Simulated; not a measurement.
A made-up structure of CH2BOSi, doublet:

```xyz
6
angstrom
O -0.9149 -0.9976 -1.7381
B -0.3124 -0.4451 -0.7054
C 0.2834 0.1590 0.3776
Si 1.4816 0.4146 1.5244
H -0.0296 -0.7251 0.3736
H 1.2362 1.5161 2.5300
```

It is relaxed with PBE-D4/def2-SVP and then PBE0-D4/def2-TZVP. Atoms count as bonded within 1.22 times the sum of their covalent radii (H–H: 0.88 Å). The end point is not checked to be a true minimum.

**Question.** Does its bonding change? (Judge from chemistry; the calculation decides.)

**Answer.** By the calculation: Yes. Formed: none; broken: B2–H5.

Where it ends: The first stage lowers the energy by 3.87 eV in 14 steps. It ends as CH₂BOSi ([O][B][CH][SiH]):
O1  (-0.749, 0.278, -1.617)
B2  (-0.266, -0.188, -0.610)
C3  (0.343, -0.712, 0.649)
Si4  (1.047, 0.432, 1.710)
H5  (0.333, -1.774, 0.866)
H6  (1.036, 1.886, 1.364)
(Å)

Labels in which every atom is bracketed show which atoms are joined, not bond orders.

For scale, one of the runs: PBE0-D4/def2-TZVP relaxation, 142 basis functions, launched by `dft run in.yaml --threads 2 --pin off --events-out ev --progress --plain --max-ram 4352MiB`. Hardware: 2 CPU threads of an AMD EPYC 7R43, shared host. Wall time about 29 s.
